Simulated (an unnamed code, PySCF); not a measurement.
H2ClF2GaO (SMILES O.[F][Ga]([F])[Cl]), singlet, at a GFN2-xTB geometry (such geometries of metal compounds can be far from the true shape). Base run: CASSCF(4,3)/STO-3G (PySCF).

The PySCF input:
```python
from pyscf import gto, scf, mcscf
import numpy

mol = gto.M(
    atom='''
Ga    0.13954374    0.07634560    0.11641820
F     1.71941911   -0.71169695   -0.03043911
F    -0.27014620    0.13436281    1.83837910
Cl   -0.63800547    1.35750856   -1.29949635
O    -0.69790721   -1.95207013    0.14556987
H    -0.98889050   -2.08444303    1.05976510
H     0.04892923   -2.54734795   -0.01331018
''',
    basis='sto-3g',
    verbose=4,
)

mf = scf.RHF(mol)
mf.kernel()
mc = mcscf.CASSCF(mf, 3, 4)
mc.fix_spin_(ss=0.0)
mc.kernel()
occ = numpy.linalg.eigvalsh(mc.fcisolver.make_rdm1(mc.ci, mc.ncas, mc.nelecas))[::-1]
ss = mc.fcisolver.spin_square(mc.ci, mc.ncas, mc.nelecas)[0]
print('natural occupations', occ.round(4), ' <S^2>', round(ss, 4))
```

Programs used: unnamed code, PySCF; a row that names a program was run with it.

Each row names what was changed in the base input (with any setting that the change needs).

```json
[
 {"change": "base", "ΔE vs base (kcal/mol)": "0.000", "natural occupations": "2.00 1.97 0.03", "<S^2> of the state": "0.00", "outcome": "converged"},
 {"change": "start = MP2 natural orbitals", "ΔE vs base (kcal/mol)": "-3.94", "natural occupations": "2.00 1.97 0.03", "<S^2> of the state": "0.00", "outcome": "converged"},
 {"change": "solver = newton", "ΔE vs base (kcal/mol)": "0.000", "natural occupations": "2.00 1.97 0.03", "<S^2> of the state": "0.00", "outcome": "converged"},
 {"change": "conv_tol = 1e-5", "ΔE vs base (kcal/mol)": "0.90", "natural occupations": "2.00 1.97 0.03", "<S^2> of the state": "0.00", "outcome": "converged"},
 {"change": "active space = 8 electrons, 8 orbitals", "ΔE vs base (kcal/mol)": "?", "natural occupations": "?", "<S^2> of the state": "0.00", "outcome": "converged"},
 {"change": "orbitals = fixed (CASCI); correction = SC-NEVPT2", "ΔE vs base (kcal/mol)": "-70.1", "natural occupations": "2.00 2.00 0.00", "<S^2> of the state": "0.00", "outcome": "converged"},
 {"change": "code = unnamed", "ΔE vs base (kcal/mol)": "-3.93", "natural occupations": "-", "<S^2> of the state": "-", "outcome": "converged"},
 {"change": "active space = 4 electrons, 4 orbitals", "ΔE vs base (kcal/mol)": "?", "natural occupations": "?", "<S^2> of the state": "0.00", "outcome": "converged"},
 {"change": "active space = 2 electrons, 3 orbitals", "ΔE vs base (kcal/mol)": "0.90", "natural occupations": "1.97 0.03 0.00", "<S^2> of the state": "0.00", "outcome": "converged"},
 {"change": "code = unnamed; correction = SC-NEVPT2, all electrons", "ΔE vs base (kcal/mol)": "-70.3", "natural occupations": "-", "<S^2> of the state": "-", "outcome": "converged"},
 {"change": "state_average = 2 states", "ΔE vs base (kcal/mol)": "-", "natural occupations": "-", "<S^2> of the state": "-", "outcome": "not converged"}
]
```

Problem. What belongs in the gaps?

Solution. 
- active space = 8 electrons, 8 orbitals, ΔE vs base (kcal/mol): -29.13
- active space = 8 electrons, 8 orbitals, natural occupations: 1.99 1.98 1.96 1.95 0.07 0.03 0.02 0.01
- active space = 4 electrons, 4 orbitals, ΔE vs base (kcal/mol): -10.32
- active space = 4 electrons, 4 orbitals, natural occupations: 1.97 1.96 0.04 0.02

Active orbitals are taken around the Fermi level unless the row says otherwise; CASSCF can end in different local minima, and two programs can end on different orbitals. State-averaged rows give the lowest state.
